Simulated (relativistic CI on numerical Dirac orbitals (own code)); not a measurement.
# Slater and spin-orbit integrals, Rn74+

Computed by Dirac-Coulomb-Breit CI, separate exchange-only KLI orbitals for each configuration, a model potential for QED, unscaled Slater integrals (own radial code, finite nucleus).

Slater integrals F^k, G^k are unscaled and averaged over j, outside the closed core [Ne]; ζ comes from projecting the Hamiltonian with its Breit term on Σ l·s of the shell.

- 3s3p: G^1(3s,3p) = 831640, ζ(3p) = 4.1029e+06 cm⁻¹; <r>(3s) = 0.1499, <r^2>(3s) = 0.02577, <r>(3p) = 0.1486, <r^2>(3p) = 0.0257 (bohr units).
- 3p²: F^2(3p,3p) = 648810, ζ(3p) = 4.1031e+06 cm⁻¹; <r>(3p) = 0.1487, <r^2>(3p) = 0.02572 (bohr units).
- 3s3d: G^2(3s,3d) = 532540, ζ(3d) = 537650 cm⁻¹; <r>(3s) = 0.1499, <r^2>(3s) = 0.02579, <r>(3d) = 0.1325, <r^2>(3d) = 0.02022 (bohr units).

Averages of the first 10 configurations, taken without configuration mixing, which lowers the lowest level and can move excited configurations by several eV; other configurations of the list can lie among them:

```tsv
Configuration	Parity	States	Average energy above the lowest level (eV)
3s²	even	1	4.3
3s3p	odd	12	705.4
3p²	even	15	1435.4
3s3d	even	20	1306.8
3d²	even	45	2624.4
3p3d	odd	60	2024.3
3p4s	odd	12	5377.1
3d4s	even	20	5963.4
3s4s	even	4	4656.0
3s4p	odd	12	4953.0
```

Time and hardware: the run behind this took 0.64 s on one thread (processor not recorded).
